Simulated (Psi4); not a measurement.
CH3BO, charge -1, doublet, geometry from GFN2-xTB (a state made from the parent by changing its charge; the spin is typed, not shown lowest) (a gas-phase anion, which may not be bound at this level); B3LYP/STO-3G (Psi4).

Input for Psi4:
```
memory 2 GB

molecule mol {
-1 2
B    -1.231683   -0.143552   -0.448305
H    -1.756821   -0.547126    0.580141
H    -1.614569    0.983356   -0.714177
H    -1.477451   -0.891026   -1.381490
O     1.108988    0.142075    0.677428
C     0.355892    0.005992   -0.277062
}

set {
  basis sto-3g
  reference uks
}

energy('b3lyp')
print_variables()
```

Task: Predict the main parts of the log of this Psi4 run.

Result: 
```
   => Loading Basis Set <=

    Name: STO-3G
    Role: ORBITAL
    Keyword: BASIS

         ---------------------------------------------------------
                                   SCF
               by Justin Turney, Rob Parrish, Andy Simmonett
                          and Daniel G. A. Smith
                              UKS Reference
         ---------------------------------------------------------

  ==> Geometry <==

    Molecular point group: c1
    Full point group: C1

    Geometry (in Angstrom), charge = -1, multiplicity = 2:

       Center              X                  Y                   Z               Mass
    ------------   -----------------  -----------------  -----------------  -----------------
         B           -1.316439367839    -0.150823845330    -0.473234926321    11.009305360000
         H           -1.841577367839    -0.554397845330     0.555211073679     1.007825032230
         H           -1.699325367839     0.976084154670    -0.739106926321     1.007825032230
         H           -1.562207367839    -0.898297845330    -1.406419926321     1.007825032230
         O            1.024231632161     0.134803154670     0.652498073679    15.994914619570
         C            0.271135632161    -0.001279845330    -0.301991926321    12.000000000000

  Running in c1 symmetry.

  Rotational constants: A =      2.62201  B =      0.29601  C =      0.28391 [cm^-1]
  Rotational constants: A =  78605.85109  B =   8874.13659  C =   8511.45714 [MHz]
  Nuclear repulsion =   54.183375976057050

  Charge       = -1
  Multiplicity = 2
  Electrons    = 23
  Nalpha       = 12
  Nbeta        = 11

  ==> Algorithm <==

  SCF Algorithm Type is DF.
  DIIS enabled.
  MOM disabled.
  Fractional occupation disabled.
  Guess Type is SAD.
  Energy threshold   = 1.00e-06
  Density threshold  = 1.00e-06
  Integral threshold = 1.00e-12

  ==> Primary Basis <==

  Basis Set: STO-3G
    Blend: STO-3G
    Number of shells: 12
    Number of basis functions: 18
    Number of Cartesian functions: 18
    Spherical Harmonics?: true
    Max angular momentum: 1

  ==> DFT Potential <==

   => LibXC <=

    Version 7.1.2
    S. Lehtola, C. Steigemann, M. J. T. Oliveira, and M. A. L. Marques,  SoftwareX 7, 1–5 (2018) (10.1016/j.softx.2017.11.002)

   => Composite Functional: B3LYP <=

    B3LYP Hyb-GGA Exchange-Correlation Functional

    P. J. Stephens, F. J. Devlin, C. F. Chabalowski, and M. J. Frisch,  J. Phys. Chem. 98, 11623 (1994) (10.1021/j100096a001)

[...]
      Ntotal   =   23.0000001308 ; deviation = 1.308e-07

   @Spin Contamination Metric:   5.641701753E-04
   @S^2 Expected:                7.500000000E-01
   @S^2 Observed:                7.505641702E-01
   @S   Expected:                5.000000000E-01
   @S   Observed:                5.000000000E-01

    Orbital Energies [Eh]
    ---------------------

    Alpha Occupied:

[...]
    Alpha Virtual:

[...]
    Beta Occupied:

[...]
    Beta Virtual:

[...]
      18A      1.016760

    Final Occupation by Irrep:
              A
    DOCC [    11 ]
    SOCC [     1 ]
    NA   [    12 ]
    NB   [    11 ]

  @DF-UKS Final Energy:  -138.02229916828099

   => Energetics <=

    Nuclear Repulsion Energy =             54.1833759760570501
    One-Electron Energy =                -302.0884717702509761
    Two-Electron Energy =                 125.8012629909962641
    DFT Exchange-Correlation Energy =     -15.9184663650833187
    Empirical Dispersion Energy =           0.0000000000000000
    VV10 Nonlocal Energy =                  0.0000000000000000
    Total Energy =                       -138.0222991682809948

  UHF NO Occupations:
  HONO-2 :   10  A 1.9999319
  HONO-1 :   11  A 1.9998665
  HONO-0 :   12  A 1.0000000
  LUNO+0 :   13  A 0.0001335
  LUNO+1 :   14  A 0.0000681
  LUNO+2 :   15  A 0.0000610
  LUNO+3 :   16  A 0.0000145

Computation Completed

Properties will be evaluated at   0.000000,   0.000000,   0.000000 [a0]

Properties computed using the SCF density matrix

 Multipole Moments:

 ------------------------------------------------------------------------------------
     Multipole            Electronic (a.u.)      Nuclear  (a.u.)        Total (a.u.)
 ------------------------------------------------------------------------------------

 L = 1.  Multiply by 2.5417464519 to convert [e a0] to [Debye]
 Dipole X            :          4.9432256           -3.5236591            1.4195665
 Dipole Y            :          0.4707986           -0.3023271            0.1684715
 Dipole Z            :          1.5620846           -1.0364342            0.5256504
 Magnitude           :                                                    1.5231086

 ------------------------------------------------------------------------------------

  Variable Map:
  ----------------------------------------------------------------------------
[...]
  Array Variable Map:
  ----------------------------------------------------------------------------
[...]
[...]
```
